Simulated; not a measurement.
C$_{4}$HF$_{5}$, SMILES `FC1=CC(F)(F)C1(F)F`. Charge 0, multiplicity 1. All single points use the PBE0-D4/def2-TZVP geometry.

```xyz
10

F     1.183    0.134   -2.108
C     0.645    0.022   -0.927
C     1.096   -0.386    0.258
C    -0.230   -0.142    0.913
F    -0.254    0.801    1.870
F    -0.857   -1.225    1.404
C    -0.755    0.336   -0.483
F    -1.132    1.619   -0.550
F    -1.734   -0.406   -1.016
H     2.037   -0.753    0.639
```

Q: What is the dipole moment at B3LYP/def2-TZVPP? (Estimate.)

A: Computed: 2.46 D, with components (2.36, -0.64, -0.27) D in this frame, pointing from negative to positive charge.

Q: And with PBE, r2SCAN, ωB97M-V? (Best estimate.)

A: the program gave: PBE 2.30 D, r2SCAN 2.38 D, ωB97M-V 2.45 D.

Q: Give the Mulliken charges with B3LYP, r2SCAN, PBE in def2-TZVPP. (Estimate.)

A: Computed: 
```json
{"atom": "F1", "B3LYP": "-0.16", "r2SCAN": "-0.16", "PBE": "-0.11"}
{"atom": "C2", "B3LYP": "0.15", "r2SCAN": "0.16", "PBE": "0.10"}
{"atom": "C3", "B3LYP": "-0.22", "r2SCAN": "-0.23", "PBE": "-0.21"}
{"atom": "C4", "B3LYP": "0.41", "r2SCAN": "0.43", "PBE": "0.33"}
{"atom": "F5", "B3LYP": "-0.19", "r2SCAN": "-0.19", "PBE": "-0.14"}
{"atom": "F6", "B3LYP": "-0.19", "r2SCAN": "-0.19", "PBE": "-0.14"}
{"atom": "C7", "B3LYP": "0.39", "r2SCAN": "0.40", "PBE": "0.32"}
{"atom": "F8", "B3LYP": "-0.18", "r2SCAN": "-0.18", "PBE": "-0.14"}
{"atom": "F9", "B3LYP": "-0.18", "r2SCAN": "-0.18", "PBE": "-0.14"}
{"atom": "H10", "B3LYP": "0.16", "r2SCAN": "0.13", "PBE": "0.13"}
```

B3LYP here is the variant with VWN-RPA as its local correlation; programs differ in this.

Wall times of runs on this molecule (10 atoms): PBE0-D4/def2-TZVPP single point, 2.9 s; B97M-V/def2-TZVPP single point, 7 s; wB97M-V/def2-TZVPP single point, 10 s; PBE0-D4/def2-TZVP relaxation, 28 s; PBE0-D4/def2-TZVP vibrational analysis, 3.1 min. They ran on 4 threads of AMD EPYC 9R14. The hosts were shared, so the times are rough. The program was a development build.
